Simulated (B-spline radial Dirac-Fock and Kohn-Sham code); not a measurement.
Method: Dirac-Fock ΔSCF + Breit + QED. Computed with a radial B-spline solver. Free atoms and ions in their tabulated ground configurations, energies from the vacuum level.

Q: Order these levels by binding energy, lowest first.
A. U⁶⁺ 1s
B. Db²⁺ 1s
C. Sg 1s
D. Ts 1s
E. Cm⁷⁺ 1s
F. Ac⁶⁺ 1s

A: F (106827.5 eV), A (115677.4 eV), E (128336.9 eV), B (160749.6 eV), C (164741.9 eV), D (215422.5 eV).
